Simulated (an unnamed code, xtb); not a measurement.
PBE against B3LYP (VWN5) for GeH3(iBu) (SMILES CC(C)[CH2][GeH3]), multiplicity 1. Each level is taken at its own relaxed geometries (xtb for GFN2-xTB; the unnamed code for the rest; where no basis is named, def2-TZVP; DFT functionals carry a dispersion term only where D3 is named).

The structure compared is the lowest at B3LYP (VWN5) among those that both levels reach and that pass the checks made (modes over 15 cm⁻¹, clear bonding, no singlet with degenerate open orbitals and, where defined, T1 under 0.022 for singlets or 0.03 for open shells and <S²> within 0.1 of the pure value). Its geometry at B3LYP (VWN5):

```xyz
17

Ge     1.9987     1.2863    -0.2719
C      0.7208     0.1201     0.6913
C     -0.6848    -0.0077     0.0810
C     -1.6180    -0.7642     1.0341
C     -0.6626    -0.6792    -1.2954
H      3.2301     1.5460     0.6198
H      2.4890     0.6558    -1.5908
H      1.3365     2.6415    -0.5999
H      0.6488     0.5255     1.7046
H      1.1805    -0.8690     0.7865
H     -1.0922     1.0028    -0.0456
H     -1.6761    -0.2718     2.0076
H     -1.2614    -1.7855     1.1980
H     -2.6311    -0.8265     0.6286
H     -0.2439    -1.6880    -1.2280
H     -0.0623    -0.1200    -2.0160
H     -1.6720    -0.7658    -1.7038
```
Charge 0, spin multiplicity 1.

| quantity | GFN2-xTB | PBE | B3LYP (VWN5) | PBE − B3LYP (VWN5) |
|---|---|---|---|---|
| CC(C)[CH2][GeH3] (Cs) above CC(C)[CH2][GeH3] (C1) [another conformation, C–C–C–Ge torsions 63° against 64/172°] (kcal/mol) | - | 0.7 | 0.8 | -0.1 |
| mean C–C bond (Å) | 1.526 | 1.535 | 1.534 | 0.000 |
| mean C–Ge bond (Å) | 1.974 | 1.981 | 1.980 | +0.001 |
| mean C–H bond (Å) | 1.090 | 1.102 | 1.094 | +0.008 |
| mean Ge–H bond (Å) | 1.496 | 1.551 | 1.543 | +0.008 |
| highest mode (cm⁻¹) | 3034 | 3037 | 3089 | -52 |
| harmonic zero-point energy (kcal/mol) | 89.27 | 88.12 | 90.48 | -2.36 |

A dash: that level gave no like point that passes the checks.

Energy differences are electronic, without zero-point terms. The ab initio and DFT runs are restricted. Only some starts were tried; other isomers or loose complexes may lie lower. Modes are matched by rank, not by symmetry. 

B3LYP (VWN5) is itself an approximate functional, so these are differences between two approximations. Differences are taken before rounding.
Bonds are judged by distance (1.2 times the sum of covalent radii, 1.32 for bridging hydrogen, 1.5 where pieces are held stiffly; atoms across a flat four-ring of two O, N, S or halogen bridges, and doubly bridged s-block atoms, are not joined).
